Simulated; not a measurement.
Calculated with an electronic-structure code (gas phase, PBE0-D4/def2-TZVP geometries, no zero-point term in ΔE). CCSD(T)/CBS is the MP2 limit (def2-TZVPP, def2-QZVPP) plus CCSD(T) − MP2 in def2-TZVPP, frozen cores. Functionals use def2-TZVPP. For Se outer-core shells are correlated without core-valence functions, which leaves a few kJ/mol of doubt a bond. Scalar relativity is left out up to krypton. One conformer a species, not always the lowest.

`FCO[SiH2]BCl` + `[SiH3][SeH]` → `ClB[SeH]` + `FCO[SiH2][SiH3]`  (redistribution)

Problem. Is it downhill or uphill in electronic energy at CCSD(T)/CBS, and by how much? (Estimate.)

Solution. The program gave: Downhill: ΔE = -0.34 eV.

Problem. What do these levels give: PBE-D4, r2SCAN-D4, ωB97X-V, ωB97M-V, B2PLYP, PBE, PBE0, MP2/def2-TZVPP, SCS-MP2/def2-TZVPP, CCSD(T)/def2-TZVPP, SCS-MP2/def2-QZVPP, MP2/CBS(def2)? (An estimate is asked.)

Solution. Computed: PBE-D4 -0.46, r2SCAN-D4 -0.41, ωB97X-V -0.33, ωB97M-V -0.32, B2PLYP -0.35, PBE -0.44, PBE0 -0.39, MP2/def2-TZVPP -0.38, SCS-MP2/def2-TZVPP -0.34, CCSD(T)/def2-TZVPP -0.37, SCS-MP2/def2-QZVPP -0.32, MP2/CBS(def2) -0.35 eV.

Largest T1 diagnostic among the species: 0.013.

In def2-TZVPP, CCSD(T) changes the Hartree–Fock value by −0.19 eV (the triples alone add −0.03 eV) and MP2 changes it by −0.20 eV. From PBE to PBE0 (25 % exact exchange), in def2-TZVPP and without D4, ΔE moves by +0.05 eV.

Wall-clock times of runs on species here (5 to 12 atoms): PBE-D4/def2-TZVPP single point (4 runs), 1.1 to 3.1 s each; CCSD(T)/def2-TZVPP single point (4 runs), 10 s to 3.6 min each. They ran on 2 to 4 threads of Arm Neoverse V1 or Intel Xeon Platinum 8259CL (where recorded). Some hosts were shared with other jobs. The program was a development build.
